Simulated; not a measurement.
Program: an electronic-structure code.

Input file:

```yaml
accuracy: low
crystal:
  lattice:
    - [7.67918, 0.0, 0.0]
    - [3.83959, 6.650365, 0.0]
    - [0.0, 0.0, 20.418765]
  atoms:
    - { symbol: H, position: [0.1666667, 0.1666667, 0.0489746] }
    - { symbol: H, position: [0.6666667, 0.1666667, 0.0489746] }
    - { symbol: H, position: [0.1666667, 0.6666667, 0.0489746] }
    - { symbol: H, position: [0.6666667, 0.6666667, 0.0489746] }
    - { symbol: Si, position: [0.1666667, 0.1666667, 0.1224364] }
    - { symbol: Si, position: [0.6666667, 0.1666667, 0.1224364] }
    - { symbol: Si, position: [0.1666667, 0.6666667, 0.1224364] }
    - { symbol: Si, position: [0.6666667, 0.6666667, 0.1224364] }
    - { symbol: Si, position: [-0.1666667, 0.3333333, 0.1608204] }
    - { symbol: Si, position: [0.3333333, 0.3333333, 0.1608204] }
    - { symbol: Si, position: [-0.1666667, 0.8333333, 0.1608204] }
    - { symbol: Si, position: [0.3333333, 0.8333333, 0.1608204] }
    - { symbol: Si, position: [-0.1666667, 0.3333333, 0.2759722] }
    - { symbol: Si, position: [0.3333333, 0.3333333, 0.2759722] }
    - { symbol: Si, position: [-0.1666667, 0.8333333, 0.2759722] }
    - { symbol: Si, position: [0.3333333, 0.8333333, 0.2759722] }
    - { symbol: Si, position: [0.0, 0.0, 0.3143562] }
    - { symbol: Si, position: [0.5, 0.0, 0.3143562] }
    - { symbol: Si, position: [0.0, 0.5, 0.3143562] }
    - { symbol: Si, position: [0.5, 0.5, 0.3143562] }
    - { symbol: C, position: [0.3886715, 0.9233998, 0.5049174] }
    - { symbol: F, position: [0.4953987, 0.7710484, 0.5431176] }
    - { symbol: F, position: [0.2819443, 1.0757511, 0.5431176] }
basis:
  ecutwfc: 420.0
kpoints:
  mp_grid: { grid: [2, 2, 1] }
hamiltonian:
  xc: pbesol
  pseudopotentials: { kind: paw, paw: { folder: soft_1 } }
scf:
  occupations: { method: fermi_dirac, width: 0.02 }
  lower_state_search: "off"
  max_iter: 52
md:
  timestep: 0.5
  n_steps: 25
  ensemble: nve
  initial_velocities: zero
  seed: 35289
  initial_site_velocities:
    - { site: 20, velocity: [0.0, 0.0, -0.08785] }
    - { site: 21, velocity: [0.0, 0.0, -0.08785] }
    - { site: 22, velocity: [0.0, 0.0, -0.08785] }
  constraints: [{ sites: [0, 1, 2, 3, 4, 5, 6, 7] }]
  temperature_schedule: [{ n_steps: 10, end_temperature: 100.0 }]
```

Run as:

```bash
$ dft run input.yaml --threads 1 --pin off --max-ram 3072MiB --backend cpu --events-out ev --progress --plain --runs-dir out
```

Problem. What happens when this is run?

Solution. The input was rejected before any iteration.

```
Error: invalid value for `md.temperature_schedule`: only applies to ensemble: nvt_langevin, nvt_nose_hoover or npt_langevin, whose set-point it moves — drop it or switch ensemble
```

The PBEsol dynamics run behind this (23 atoms in its input) lasted 0.14 s of wall time on one thread of Arm Neoverse V1, with a peak memory of 0.089 GiB. The host was shared, and the program was a development build.
